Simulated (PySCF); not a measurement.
Compound: C₇H₁₀Ge.
SMILES with atom numbers: `[CH3:1][C:2]#[C:3][C:4]1=[CH:5][CH2:6][GeH2:7][CH2:8]1` (hydrogens: H9, H10, H11 on C1; H12 on C5; H13, H14 on C6; H15, H16 on Ge7; H17, H18 on C8)

Level: PBE0/pcSseg-1 in PySCF, non-relativistic, on one gas-phase PBE0-D3(BJ)/def2-SVP geometry that isn't relaxed in the solvent. The solvent is an IEF-PCM continuum (Bondi radii, 1.10 Å for H, scaled by 1.2). Only the electrostatic response of the medium enters. Spin–orbit coupling is left out although an atom past zinc is present.

```tsv
run	E − E(gas) (kJ/mol)	HOMO (eV)	HOMO–LUMO gap (eV)	dipole (D)
gas	0.00	-6.37	5.98	0.56
P	-13.92	-6.50	6.01	0.55
Q	-6.28	-6.41	5.99	0.57
```

**Question.** The runs were made in benzene and methanol. Which run belongs to which solvent?

**Answer.** P = methanol, Q = benzene. The dielectric constants are 2.271 (benzene), 32.61 (methanol), and the energy falls further as ε rises. In this model the ground state sees the solvent through ε alone.

**Question.** How constant is the ratio of the lowering to (ε − 1)/(2ε + 1)?

**Answer.** 
```json
{"solvent": "benzene", "(ε − 1)/(2ε + 1)": "0.229", "E − E(gas) (kJ/mol)": "-6.28", "ratio (kJ/mol)": "-27.4", "polarisation term (kJ/mol)": "-6.69"}
{"solvent": "methanol", "(ε − 1)/(2ε + 1)": "0.477", "E − E(gas) (kJ/mol)": "-13.92", "ratio (kJ/mol)": "-29.2", "polarisation term (kJ/mol)": "-16.07"}
```

The ratio changes by +6.5 % in size from benzene to methanol. The polarisation term is half the interaction of the solute with the induced surface charges.

Run times: 3 timed runs behind this (PBE0/pcSseg-1 NMR shielding; inputs of 18 atoms) took 30 to 32 s of wall time each, on one thread of Arm Neoverse V2. The hosts were shared, so the times are rough.
